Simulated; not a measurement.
Results of a calculation; reference values are marked as such.
Question: Ionisation of neutral lawrencium, [Rn] 5f14 7s2 7p1, to Lr+, [Rn] 5f14 7s2, under several functionals. Scalar-relativistic Kohn-Sham, spin-polarised, spherical densities, point nucleus; open shells are filled with parallel spins first (spin-orbit coupling, left out, can overturn this in heavy ions); a radial shooting solver on a logarithmic mesh with Libxc functionals. Known Delta-SCF values: Wu-Cohen GGA 3.987 eV. What does RPBE give, and what is its highest occupied eigenvalue?

Answer: 3.972 eV by Delta-SCF; the 7p eigenvalue is -2.105 eV. NIST: 4.96 eV (measured).

Time and hardware: 14 timed runs behind this took 0.57 to 0.93 s of wall time each (median 0.61 s), on one thread (processor not recorded).
